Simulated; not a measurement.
Values are calculated unless marked as measured or tabulated.
Dispersion coefficients C6 (hartree bohr^6) between ground-configuration atoms and ions, from the Casimir-Polder integral (3/pi) of alpha_A(iw) alpha_B(iw). Level of theory: scalar-relativistic Kohn-Sham, LB94 model potential, spin-polarised, spherical densities, finite nucleus; Fermi nuclear charge, rms radius of each element as measured or else 0.836 A^(1/3) + 0.57 fm (a radial shooting solver on a logarithmic mesh with Libxc functionals). Response by self-consistent Sternheimer equations with the Hartree and adiabatic LDA kernel, the relativistic mass of each level held fixed and spin-orbit coupling left out.

C6,Mg,Al+,Si2+,P3+,S4+,Cl5+,Ar6+,K7+,Ca8+
Mg,482.1,,,,,,,,
Al+,215.1,102.0,,,,,,,
Si2+,119.3,58.71,34.66,,,,,,
P3+,74.31,37.52,22.55,14.88,,,,,
S4+,49.85,25.65,15.63,10.42,7.364,,,,
Cl5+,35.23,18.39,11.33,7.622,5.423,4.016,,,
Ar6+,25.89,13.67,8.502,5.759,4.121,3.067,2.352,,
K7+,19.61,10.46,6.552,4.464,3.211,2.400,1.847,1.455,
Ca8+,15.22,8.183,5.160,3.534,2.553,1.915,1.479,1.168,0.9404

Static polarisabilities (bohr^3): Mg ([Ne] 3s2) 60.26, Al+ ([Ne] 3s2) 21.49, Si2+ ([Ne] 3s2) 10.65, P3+ ([Ne] 3s2) 6.185, S4+ ([Ne] 3s2) 3.952, Cl5+ ([Ne] 3s2) 2.694, Ar6+ ([Ne] 3s2) 1.925, K7+ ([Ne] 3s2) 1.425, Ca8+ ([Ne] 3s2) 1.085. The combination rule 2 Ca Cb / ((alpha_b/alpha_a) Ca + (alpha_a/alpha_b) Cb) gives 4.444 for P3+-K7+, against 4.464 from the integral.

Run times: 9 timed runs behind this needed 0.34 to 0.4 s of wall time each (median 0.35 s), on one thread (processor not recorded).
